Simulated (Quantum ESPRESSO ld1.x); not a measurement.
Results of a calculation; reference values are marked as such.
Q: These are the eigenvalues of the occupied orbitals of an atom or ion with whole-number occupations (eV). Level of theory: Dirac Kohn-Sham, PBEsol, spin-unpolarised, spherical densities, point nucleus (ld1.x of Quantum ESPRESSO 7.5).

orbital  eigenvalue
1s1/2       -145753
2s1/2      -30719.5
2p1/2      -29793.5
2p3/2      -23935.9
3s1/2      -10254.6
3p1/2      -9847.18
3p3/2      -8434.86
3d3/2      -7834.41
3d5/2      -7561.52
4s1/2      -4698.91
4p1/2      -4515.72
4p3/2      -4051.17
4d3/2      -3782.19
4d5/2      -3691.88

Which element is it, and in what charge state? The configuration may be excited. Open shells, if any, are shared by 2j + 1.

A: Z = 100, fermium, charge +58: Fm58+ in [Kr] 4d6. The list shows which subshells hold electrons but not how many an open one holds; the 1s level, -5356.3 hartree, gives Z - s = 103.5 by -(Z - s)^2/2, which with screening and relativity narrows Z to a few neighbours, and the depths of the outer levels then fix element, charge and occupations together.

The calculation behind this took 0.69 s on one thread (processor not recorded).
